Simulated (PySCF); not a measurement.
These are PBE0-D3(BJ)/def2-TZVP in PySCF values and carry that method's errors. Isolated molecules, 0 K electronic values unless said otherwise. One relaxed conformer stands for a flexible species; it need not be the lowest. 

Reference species (SMILES): `[SiH3][SiH2]C=[SiH2]` (Si–C–Si–Si torsion 0°) (neutral, multiplicity 1).

```yaml
LUMO: -1.70 eV
HOMO–LUMO gap: 5.24 eV
```

Changed species: `C1[SiH2][SiH2][SiH2]1`.

**Question.** Give the shifts of the LUMO and HOMO–LUMO gap.

**Answer.** the LUMO rises by 0.86 eV, to -0.84 eV; the HOMO–LUMO gap rises by 1.08 eV, to 6.32 eV.
